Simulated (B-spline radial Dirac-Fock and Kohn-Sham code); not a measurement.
How core holes in Sg⁵⁺ decay

System: the Sg⁵⁺ ion, configuration [Rn] 5f14 6d1 (predicted ground configuration).

These are calculated numbers from a radial finite-basis atomic code; the model is independent-particle radiative and Coulomb Auger rates from relativistic LDA hole-state orbitals, with Dirac-Fock energies.

Partial widths are in eV. Coster-Kronig decay leaves a hole in the same principal shell; its rates are the weakest part of the model, often 1.5 to 2.5 times too large and more for N holes. Holes without an open Auger channel, or with an unreliable SCF state, are not listed.

| hole | radiative | Auger | Coster-Kronig | total | fluorescence yield | lifetime (fs) |
| --- | --- | --- | --- | --- | --- | --- |
| K (1s) | 159 | 2.82 | 0 | 162 | 0.983 | 0.00407 |
| L1 (2s) | 5.23 | 2.47 | 11.3 | 19.0 | 0.275 | 0.0346 |
| L2 (2p1/2) | 8.58 | 3.18 | 2.50 | 14.3 | 0.602 | 0.0461 |
| L3 (2p3/2) | 6.91 | 5.44 | 0 | 12.3 | 0.560 | 0.0533 |
| M1 (3s) | 0.294 | 2.01 | 19.2 | 21.5 | 0.0137 | 0.0306 |
| M2 (3p1/2) | 0.291 | 2.09 | 15.0 | 17.4 | 0.0167 | 0.0379 |
| M3 (3p3/2) | 0.328 | 3.35 | 10.0 | 13.7 | ? | ? |
| M4 (3d3/2) | 0.468 | 4.65 | 0.600 | 5.72 | 0.0818 | 0.115 |
| M5 (3d5/2) | 0.423 | 5.05 | 0 | 5.48 | 0.0772 | 0.120 |
| N1 (4s) | 0.0233 | 0.754 | 13.5 | 14.2 | 0.00164 | 0.0463 |
| N2 (4p1/2) | 0.0264 | 0.804 | 12.7 | 13.6 | 0.00194 | 0.0485 |
| N3 (4p3/2) | 0.0165 | 0.967 | 8.32 | 9.30 | 0.00178 | 0.0707 |
| N4 (4d3/2) | 0.0124 | 1.13 | 4.75 | 5.90 | 0.00211 | 0.112 |
| N5 (4d5/2) | 0.00985 | 1.29 | 5.39 | 6.68 | 0.00147 | 0.0985 |
| N6 (4f5/2) | 0.000434 | 1.16 | 0 | 1.16 | 0.000374 | 0.567 |
| N7 (4f7/2) | 0.000375 | 1.28 | 0 | 1.28 | 0.000293 | 0.514 |

Q: What are the fluorescence yield and the lifetime of the M3 (3p3/2) hole?

A: The yield is the radiative width over the total, 0.0239, and the lifetime is ħ/Γ = 0.0480 fs.
